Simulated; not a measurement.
The ruthenium ion Ru11+, configuration [Ar] 3d10 4s2 4p3. Calculated with a radial shooting solver on a logarithmic mesh with Libxc functionals: non-relativistic Kohn-Sham, PBE, spin-polarised, spherical densities, point nucleus; open shells are filled with parallel spins first (spin-orbit coupling, left out, can overturn this in heavy ions); relativity is left out, which matters for an element this heavy.

Normalised radial functions P(r) = r R(r), r in bohr:

```
   r/bohr * 3p up, o 3d down, + 4s down (the largest magnitude, 1.72, reaches the edge; | marks zero, & curves that meet)
 0.001463                             &+
  0.00189                             &+
 0.002422                             &+
 0.003129                             & +
 0.004009                             & +
 0.005179                             & +
 0.006637                             o* +
 0.008505                             o* +
  0.01099                             o*  +
  0.01408                             o * +
  0.01819                             o  *+
   0.0233                             o   +*
   0.0301                             |o +   *
  0.03858                             |&        *
  0.04943                            +| o         *
  0.06386                         +   |   o         *
  0.08183                       +     |     o        *
   0.1057                      +      |         o  *
   0.1355                        +    |     *       o
    0.175                         *   +                  o
   0.2242              *              |     +                 o
   0.2873     *                       |          +              o
   0.3712  *                          |        +              o
   0.4756      *                      |+                  o
   0.6144               *   +         |            o
   0.7873           +          *      |      o
    1.017           +               * |  o
    1.303                 +           *o
     1.67                        +    &
    2.157                            +&
    2.765                             &
```

3p up: eigenvalue -656.56 eV, 1 radial node at r = 0.160 bohr, <r> = 0.406 bohr, 90 % of the charge inside 0.611 bohr. 3d down: eigenvalue -493.71 eV, 0 radial nodes, <r> = 0.379 bohr, 90 % of the charge inside 0.600 bohr. 4s down: eigenvalue -259.51 eV, 3 radial nodes at r = 0.0446, 0.176, 0.488 bohr, <r> = 0.948 bohr, 90 % of the charge inside 1.35 bohr.

The calculation behind this took 0.26 s on one thread (processor not recorded).
